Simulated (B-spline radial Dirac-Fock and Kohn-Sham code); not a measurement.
## Electron momentum distribution of U⁴²⁺: Compton profiles

System: uranium as U⁴²⁺ in the configuration [Kr] 4d10 4f4.

These are calculated numbers from a radial B-spline solver; the model is the impulse approximation on configuration-average Dirac-Fock orbitals. pz is in atomic units of momentum; subshell profiles are per electron, for a selection of subshells; open shells are spread over both j values by their weights.

| pz | J total | J 2p1/2 | J 3s1/2 | J 3d3/2 | J 4f7/2 |
| --- | --- | --- | --- | --- | --- |
| 0 | 2.072 | 0.0128 | 0.0579 | 0.0241 | 0.0408 |
| 0.6 | 2.067 | 0.0128 | 0.0575 | 0.0241 | 0.0408 |
| 0.8 | 2.062 | 0.0128 | 0.0572 | 0.0241 | 0.0408 |
| 1 | 2.056 | 0.0128 | 0.0569 | 0.0241 | 0.0408 |
| 1.2 | 2.049 | 0.0128 | 0.0565 | 0.0241 | 0.0408 |
| 1.4 | 2.041 | 0.0128 | 0.0560 | 0.0241 | 0.0408 |
| 1.6 | 2.031 | 0.0128 | 0.0555 | 0.0241 | 0.0408 |
| 1.8 | 2.020 | 0.0128 | 0.0549 | 0.0241 | 0.0408 |
| 2 | 2.008 | 0.0128 | 0.0542 | 0.0241 | 0.0408 |
| 2.5 | 1.971 | 0.0128 | 0.0522 | 0.0241 | 0.0408 |
| 3 | 1.924 | 0.0128 | 0.0499 | 0.0241 | 0.0408 |
| 4 | 1.804 | 0.0128 | 0.0446 | 0.0241 | 0.0407 |
| 5 | 1.653 | 0.0128 | 0.0385 | 0.0240 | 0.0402 |
| 7 | 1.303 | 0.0128 | 0.0264 | 0.0238 | 0.0371 |
| 10 | 0.8561 | 0.0126 | 0.0127 | 0.0225 | 0.0264 |
| 15 | 0.4765 | 0.0120 | 0.00489 | 0.0175 | 0.00935 |
| 20 | 0.2933 | 0.0110 | 0.00449 | 0.0111 | 0.00263 |
| 30 | 0.1235 | 0.00788 | 0.00235 | 0.00321 | 0.000210 |
| 40 | 0.05962 | 0.00493 | 0.000599 | 0.000838 | 2.23e-05 |
| 60 | 0.01958 | 0.00166 | 0.000141 | 7.28e-05 | < 1e-6 |
| 100 | 0.004626 | 0.000226 | 8.59e-05 | 1.89e-06 | < 1e-6 |

J(0) = 2.072. The 4d5/2 subshell gives the largest part, 16 %.

Mean momentum ⟨p⟩ by subshell (a.u.): 1s1/2 111, 2s1/2 39.6, 2p1/2 51.3, 2p3/2 41.3, 3s1/2 19.8, 3p1/2 23.5, 3p3/2 20.5, 3d3/2 24.6, 3d5/2 23.7, 4s1/2 11.3, 4p1/2 12.7, 4p3/2 11.6, 4d3/2 13.1, 4d5/2 12.7, 4f5/2 14.2, 4f7/2 14.1.
